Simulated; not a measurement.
Gas-phase electronic energies from the program, PBE0-D4/def2-TZVP geometries. CCSD(T)/CBS is the MP2 limit (def2-TZVPP, def2-QZVPP) plus CCSD(T) − MP2 in def2-TZVPP, frozen cores. Double bonds are as drawn, so ΔE can hold a change between cis and trans. DFT in def2-TZVPP. B3LYP here is the variant with VWN-RPA as its local correlation; programs differ in this. Elements past krypton have def2 core potentials. For Sn outer-core shells are correlated without core-valence functions, which leaves a few kJ/mol of doubt a bond. Each species was taken in one conformer, which may not be the lowest.

Consider the substitution at a C–C bond: `O=C(/C=C/O)C(F)(F)F` + `[OH][SnH3]` → `FC(F)(F)[O][SnH3]` + `O=C/C=C\O`.

`O=C(/C=C/O)C(F)(F)F`:

```xyz
12

O     1.674    0.757   -0.671
C     0.671    0.596   -0.022
C    -0.293   -0.480   -0.171
C    -0.092   -1.412   -1.114
O    -0.869   -2.453   -1.381
C     0.324    1.609    1.096
F    -0.867    2.176    0.855
F     0.235    0.982    2.279
F     1.228    2.564    1.197
H    -1.158   -0.509    0.484
H     0.778   -1.367   -1.761
H    -1.632   -2.464   -0.790
```

`[OH][SnH3]`:

```xyz
6

O    -0.395    1.096    0.947
Sn   -0.017   -0.439   -0.228
H     0.214    1.827    0.822
H     1.563   -1.001    0.107
H    -0.147    0.076   -1.852
H    -1.218   -1.560    0.205
```

`FC(F)(F)[O][SnH3]`:

Z-matrix (Å, degrees):
```
C
F 1 1.361
F 1 1.348 2 105.5
F 1 1.333 2 107.0 3 113.7
O 1 1.309 2 112.5 3 -123.6
Sn 5 2.012 1 121.9 2 37.6
H 6 1.696 5 105.4 1 -80.2
H 6 1.696 5 106.2 1 41.6
H 6 1.694 5 100.0 1 161.2
```

`O=C/C=C\O`:

```xyz
9

O    -0.022   -0.223   -1.746
C    -0.311    0.701   -0.980
C    -0.194    0.608    0.440
C     0.259   -0.557    0.981
O     0.595   -1.599    0.270
H    -0.679    1.650   -1.405
H    -0.459    1.442    1.074
H     0.373   -0.696    2.054
H     0.439   -1.326   -0.689
```

**Question.** Is it downhill or uphill in electronic energy at CCSD(T)/CBS, and by how much? (Best estimate.)

**Answer.** The calculation gave: Downhill: ΔE = -64.7 kJ/mol.

**Question.** What do these levels give: LDA (SPW92), PBE-D4, BLYP-D4, PBE0-D4, r2SCANh-D4, ωB97X-V, PBE0, B3LYP, r2SCANh, RPA@PBE/def2-TZVPP, CCSD(T)/def2-SVP, SCS-MP2/def2-QZVPP? (An estimate is asked.)

**Answer.** Computed: LDA (SPW92) -88.4, PBE-D4 -71.0, BLYP-D4 -68.2, PBE0-D4 -72.5, r2SCANh-D4 -75.4, ωB97X-V -70.5, PBE0 -72.3, B3LYP -69.4, r2SCANh -75.7, RPA@PBE/def2-TZVPP -65.1, CCSD(T)/def2-SVP -86.9, SCS-MP2/def2-QZVPP -60.3 kJ/mol.

Largest T1 diagnostic among the species: 0.018.

At CCSD(T), def2-SVP lies −22.3 kJ/mol from the extrapolated value and def2-TZVPP −1.3 kJ/mol. Leaving LDA and LC-ωPBE aside and taking each functional with its dispersion term where it has one, the values, not all of them listed here, spread over 8.4 kJ/mol, from r2SCAN0-D4 to revPBE-D4. LDA lies −17.7 kJ/mol from PBE without D4.

Wall times of runs on species here (6 to 12 atoms): revPBE-D4/def2-TZVPP single point (4 runs), 0.65 to 4.7 s each on 2 to 4 threads, plus one NVIDIA H100 GPU for one of the runs; PBE0-D4/def2-TZVPP single point (4 runs), 0.8 to 9 s each on 2 to 4 threads, plus one NVIDIA H100 GPU for one of the runs; r2SCAN0-D4/def2-TZVPP single point (4 runs), 1.4 to 8.5 s each on 2 to 4 threads, plus one NVIDIA H100 GPU for one of the runs; CCSD(T)/def2-SVP single point (4 runs), 0.7 to 14 s each on 2 to 4 threads, plus one NVIDIA H100 GPU for one of the runs; PBE0-D4/def2-TZVP relaxation (4 runs), 5.5 to 47 s each on 2 to 4 threads, plus one NVIDIA H100 GPU for one of the runs; CCSD(T)/def2-QZVPP single point, 1.9 min on 4 threads. They ran on AMD EPYC 7R13 or Arm Neoverse V1 (where recorded). Some hosts and some GPUs were shared, and the program was a development build.
